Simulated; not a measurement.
Reactions of CH7FO2Si2 (`O[SiH2]C[SiH](O)F`).

Calculated with an electronic-structure code (gas phase, PBE0-D4/def2-TZVP geometries, no zero-point term in ΔE). CBS: MP2 limit from def2 TZ/QZ plus the TZ coupled-cluster correction, frozen cores. This one scheme is used for every species, atoms too. DFT in def2-TZVPP. B3LYP here is the variant with VWN-RPA as its local correlation; programs differ in this. Open shells (•) are unrestricted, without spin–orbit coupling. Spin–orbit coupling would lower the free atoms: a little for C, F, O, Si. def2 core potentials past Kr. Bonds to Sn are less sure, by a few kJ/mol each and by 10 to 20 or more in all where they break to atoms, as the def2 sets lack core-valence functions. One conformer a species, not always the lowest.

| reaction | PBE-D4 (kJ/mol) | B3LYP-D4 (kJ/mol) | PBE0-D4 (kJ/mol) | CCSD(T)/CBS(def2) (kJ/mol) |
| --- | --- | --- | --- | --- |
| `O[SiH2]C[SiH](O)F` + `[SiH3][SnH2][SiH3]` → `O[SiH](F)C[SiH3]` + `O[SiH2][SnH2][SiH3]` | 35 | 35 | 36 | 35 |
| `O[SiH2]C[SiH](O)F` + `N[Si](O)(O)O` → `O[SiH2]N[Si](O)(O)O` + `C[SiH](O)F` | -50 | -58 | -52 | -57 |
| `O[SiH2]C[SiH](O)F` → `C[SiH2]O` + `O[Si]F` | 157 | 157 | 175 | 169 |
| `O[SiH2]C[SiH](O)F` → `OC[SiH](O)F` + `[SiH2]` | 452 | 453 | 468 | 466 |
| `O[SiH2]C[SiH](O)F` + `NBS` → `O[SiH](F)NBS` + `C[SiH2]O` | -29 | -37 | -32 | -38 |
| `O[SiH2]C[SiH](O)F` + `S[SiH2]Cl` → `O[SiH](F)S[SiH2]Cl` + `C[SiH2]O` | -43 | -42 | -42 | -41 |
| `O[SiH2]C[SiH](O)F` + `COCO` → `OCO[SiH2]O` + `CC[SiH](O)F` | -104 | -113 | -108 | -117 |
| `O[SiH2]C[SiH](O)F` → C• + F• + 7 H• + 2 O• + 2 Si• | 4987 | 4939 | 4909 | 4989 |
| `O[SiH2]C[SiH](O)F` + H₂O → `O[SiH2]C[SiH](O)O` + H–F | 48 | 52 | 49 | 51 |
| `O[SiH2]C[SiH](O)F` + `CO[Si](C)(N)F` → `O[Si@H](F)C[Si@H](O)F` + `CO[SiH](C)N` | 7 | 8 | 8 | 8 |

Largest T1 diagnostic: 0.015, for `O[Si]F`.

Wall-clock times of runs on species here (2 to 14 atoms): PBE-D4/def2-TZVPP single point (24 runs), 0.2 to 9.5 s each on 2 to 4 threads, plus one NVIDIA H100 GPU for 7 of the runs; PBE0-D4/def2-TZVP vibrational analysis (13 runs), 0.8 s to 3 min each on 2 to 4 threads. They ran on various AMD EPYC, Arm Neoverse and Intel Xeon processors (where recorded). Some hosts and some GPUs were shared with other jobs. The program was a development build.
